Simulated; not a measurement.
Reactions of `NC[SiH](F)Br`.

Isolated molecules relaxed with PBE0-D4/def2-TZVP; ΔE leaves out vibrations. CCSD(T)/CBS is the MP2 limit (def2-TZVPP, def2-QZVPP) plus CCSD(T) − MP2 in def2-TZVPP, frozen cores. This one scheme is used for every species, atoms too. For atomizations the MP2-based limit and the directly extrapolated one differ by several kJ/mol either way, and by 10 to 25 for some Ge, Se and Sn compounds, so smaller differences from it don't rank the levels. DFT in def2-TZVPP. B3LYP here is the variant with VWN-RPA as its local correlation; programs differ in this. No spin–orbit coupling; open shells (•) take unrestricted orbitals. Spin–orbit coupling would lower the free atoms: a little for C, F, Si; clearly for Br. Bonds to Br are less sure, by a few kJ/mol each and by 10 to 20 or more in all where they break to atoms, as the def2 sets lack core-valence functions. Scalar relativity is left out up to krypton. Each species was taken in one conformer, which may not be the lowest.

```
                                           reaction  MP2/CBS(def2) (kJ/mol)  B3LYP-D4 (kJ/mol)  r2SCAN-D4 (kJ/mol)  ωB97X-V (kJ/mol)  CCSD(T)/CBS(def2) (kJ/mol)
           `NC[SiH](F)Br` → `[CH2]N`• + `F[SiH]Br`•                     370                325                 320               350                         357
          `NC[SiH](F)Br` + H₂ → `C[SiH](F)Br` + NH₃                    -121               -115                -117              -117                        -121
`NC[SiH](F)Br` + `O=CO` → `O=CO[SiH](F)Br` + CH₃NH₂                     -94                -89                 -88               -89                         -93
      `NC[SiH](F)Br` + H–F → `F[SiH](F)Br` + CH₃NH₂                    -147               -150                -152              -151                        -148
                `NC[SiH](F)Br` → `F[Si]Br` + CH₃NH₂                     158                130                 155               152                         143
    `NC[SiH](F)Br` + `CC` → `CC[SiH](F)Br` + CH₃NH₂                      -8                 -3                  -3                -6                          -7
 `NC[SiH](F)Br` → `[CH2]` (triplet) + `N[SiH](F)Br`                     326                316                 299               333                         318
        `NC[SiH](F)Br` + H₂O → `NC[SiH](O)Br` + H–F                      34                 37                  37                37                          36
   `NC[SiH](F)Br` → Br• + C• + F• + 5 H• + N• + Si•                    3650               3560                3568              3583                        3582
         `NC[SiH](F)Br` + H₂O → `NC[SiH](O)F` + HBr                      -3                -13                 -11               -14                          -9
```

Largest T1 diagnostic: 0.016, for `O=CO`.

Wall-clock times of runs on species here (2 to 11 atoms): PBE0-D4/def2-TZVPP single point (20 runs), 0.05 to 6.5 s each on 2 to 4 threads; r2SCAN-D4/def2-TZVPP single point (20 runs), 0.2 to 8.6 s each on 2 to 4 threads; wB97X-V/def2-TZVPP single point (20 runs), 0.15 to 15 s each on 2 to 4 threads; CCSD(T)/def2-QZVPP single point (10 runs), 0.15 s to 8 min each on 2 to 4 threads, plus one NVIDIA H100 GPU for one of the runs; PBE0-D4/def2-TZVP relaxation (20 runs), 0.15 to 77 s each on 2 to 4 threads, plus one NVIDIA H100 GPU for 2 of the runs; PBE0-D4/def2-TZVP vibrational analysis (17 runs), 0.15 s to 2.7 min each on 2 to 4 threads. They ran on various AMD EPYC, Arm Neoverse and Intel Xeon processors (where recorded). Some hosts and some GPUs were shared with other jobs. The program was a development build.
